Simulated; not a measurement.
Harmonic frequencies (cm⁻¹) at PBE0-D4/def2-TZVP from the program: 150, 260, 304, 391, 412, 526, 552, 612, 660, 748, 854, 882, 924, 1015, 1162, 1518, 1635, 2236, 3592, 3625, 3732.

Each molecule was computed in one conformer, which needn't be the lowest.

(1) Which molecule is it?
A. `NB1N[SiH]1F`
B. `SP1N[SiH2]1`
C. `O[SiH]([AlH2])S`
D. `CSC=N`

Answers

(1) A.

Wall times of runs on species here: PBE0-D4/def2-TZVP vibrational analysis (4 runs), 1.7 to 2.3 min each. They ran on 2 threads of Arm Neoverse V2. Shared hosts; development build.
